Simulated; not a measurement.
System: SiH3Se, charge 0, doublet. SiH3Se (SMILES [SiH2][SeH], doublet).
B3LYP-D3(BJ)/def2-TZVP minimum from the program:
```xyz
5

Si    -1.4325    -0.6097    -0.0189
Se     0.6673     0.3045     0.0523
H     -2.3477     0.5614    -0.0206
H     -1.6186    -1.4009    -1.2668
H      1.3342    -0.9779    -0.2263
```
Charge 0, spin multiplicity 2.

Total energies in def2-TZVPP, 13 correlated electrons, 19 frozen orbitals. Radicals and triplets start from unrestricted determinants; spin-orbit coupling is neglected. Correlated methods leave the cores frozen (noble-gas shells, and filled d and f shells in the p block). No relativity.

```
method    program  energy (Eh)  minus CCSDT(Q) (mEh)
--------  -------  -----------  --------------------
HF        unnamed  -2690.51780                315.17
MP2       unnamed  -2690.78174                 51.23
CCSD      unnamed  -2690.81888                 14.09
CCSD(T)   unnamed  -2690.83104                  1.93
CCSDT(Q)  unnamed  -2690.83297                  0.00
```

Rough core times of the program's runs on a shared machine: CCSD(T) 30 s, CCSDT(Q) 2 h.
